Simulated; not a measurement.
Question: Species: Sg. Configuration: [Rn] 5f14 6d4 7s2 (the NIST ground configuration). Calculated with a radial shooting solver on a logarithmic mesh with Libxc functionals: scalar-relativistic Kohn-Sham, exchange-only LDA, spin-polarised, spherical densities, point nucleus; open shells are filled with parallel spins first (spin-orbit coupling, left out, can overturn this in heavy ions). Some entries of the table are withheld. Estimate them.

orbital  occ.  eigenvalue (eV)  <1/r> (bohr^-1)
1s down     1        -166409.3            165.6
1s up       1        -166409.3            165.6
2s up       1        -32985.41            39.00
2s down     1        -32985.34            39.00
2p up       3        -25590.23            29.08
2p down     3        -25590.17            29.08
3s up       1        -8690.107            14.04
3s down     1        -8690.083            14.04
3p up       3        -6702.967            11.34
3p down     3        -6702.944            11.34
3d up       5        -5376.517            10.31
3d down     5        -5376.473            10.31
4s up       1        -2395.179            6.145
4s down     1        -2395.124            6.145
4p up       3        -1751.890            5.111
4p down     3        -1751.836            5.111
4d up       5        -1246.798            4.594
4d down     5        -1246.735            4.594
4f up       7        -755.9386            4.248
4f down     7        -755.8821            4.248
5s up       1        -580.4983            2.884
5s down     1        -580.3797            2.884
5p up       3        -369.9170            2.392
5p down     3        -369.8079            2.392
5d up       5        -191.3060            2.024
5d down     5        -191.1739            2.024
6s up       1         -90.3330            1.246
6s down     1         -89.4761            1.254
6p up       3         -39.7839           0.9429
6p down     3         -38.0831           0.9551
5f up       7         -28.2431              (1)
5f down     7         -27.7918              (2)
7s up       1          -6.9413           0.4271
7s down     1          -4.6680           0.4009
6d up       4          -3.6650           0.5524
6d down     0          -1.2372           0.5277
7p up       0              (3)              (4)
7p down     0              (5)              (6)

Answer: 
(1) 5f up <1/r> (bohr^-1): 1.515
(2) 5f down <1/r> (bohr^-1): 1.524
(3) 7p up eigenvalue (eV): -0.9473
(4) 7p up <1/r> (bohr^-1): 0.2499
(5) 7p down eigenvalue (eV): -0.1431
(6) 7p down <1/r> (bohr^-1): 0.1791

The calculation behind this took 0.53 s of wall time on one thread (processor not recorded).
